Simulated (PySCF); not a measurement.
Geometry:
| atom | x (Å) | y (Å) | z (Å) |
| --- | --- | --- | --- |
| C1 | -1.307 | -1.163 | -0.516 |
| C2 | -1.126 | 0.306 | -0.159 |
| C3 | -2.380 | 0.906 | 0.466 |
| C4 | 0.048 | 0.534 | 0.778 |
| O5 | 1.285 | 0.045 | 0.238 |
| C6 | 1.857 | -1.092 | 0.865 |
| Al7 | 2.063 | 0.812 | -1.425 |
| H8 | -2.165 | -1.294 | -1.193 |
| H9 | -0.422 | -1.562 | -1.034 |
| H10 | -1.498 | -1.774 | 0.383 |
| H11 | -0.905 | 0.862 | -1.088 |
| H12 | -3.238 | 0.807 | -0.214 |
| H13 | -2.642 | 0.393 | 1.407 |
| H14 | -2.253 | 1.977 | 0.689 |
| H15 | -0.116 | 0.033 | 1.746 |
| H16 | 0.191 | 1.610 | 0.963 |
| H17 | 2.046 | -0.879 | 1.929 |
| H18 | 1.195 | -1.965 | 0.767 |
| H19 | 2.812 | -1.289 | 0.363 |
| H20 | 3.615 | 0.593 | -1.079 |
| H21 | 1.441 | 2.287 | -1.305 |
| H22 | 1.443 | -0.148 | -2.556 |

Geometry: PBE0-D3(BJ)/def2-SVP; GIAO shifts from PySCF 2.14.0 with density-fitted response routines, gas phase, non-relativistic, averaged over equivalent atoms.

At CAM-B3LYP/pcSseg-1 (201 basis functions, 49 s wall time on 1 thread of an Arm Neoverse V1, shared host):
```tsv
atoms	δ (ppm)
C4	85.4
C6	64.3
C2	29.9
C1/C3	19.5
O5	9.1
Al7	82.3
H20/H21/H22	4.05
H17/H18/H19	3.66
H15/H16	3.39
H11	2.26
H8/H9/H10/H12/H13/H14	0.96
```

Shifts are taken against calculated references (same method and geometry level): 13C (182.45 ppm) and 1H (31.33 ppm) vs TMS; 17O (338.55 ppm) against H2O; AlH4- for 27Al (485.84 ppm).

Q: Estimate the result of repeating the calculation with PBE0/pcSseg-1.

A: 
```
                atoms  δ at PBE0/pcSseg-1  change
                   C4                84.5    -0.9
                   C6                64.2    -0.1
                   C2                29.7    -0.2
                C1/C3                19.3    -0.2
                   O5                 8.1    -1.0
                  Al7                82.4    +0.1
          H20/H21/H22                4.19   +0.14
          H17/H18/H19                3.64   -0.02
              H15/H16                3.39   +0.00
                  H11                2.30   +0.04
H8/H9/H10/H12/H13/H14                0.94   -0.02
```

Shifts are taken against calculated references (same method and geometry level): TMS for 13C (σ = 184.41 ppm) and 1H (σ = 31.27 ppm); 17O (σ = 334.56 ppm) against H2O; 27Al (σ = 489.28 ppm) against AlH4-.

The largest change is at O5 (donor oxygen of a Lewis adduct). Cost: 201 basis functions, 47 s wall time on 1 thread of an Arm Neoverse V1, shared host. The order of the carbon signals is the same at both levels.

Experimental scales use liquid or dissolved standards, which lie at an offset from isolated H2O (liquid H2O: subtract about 36 ppm).
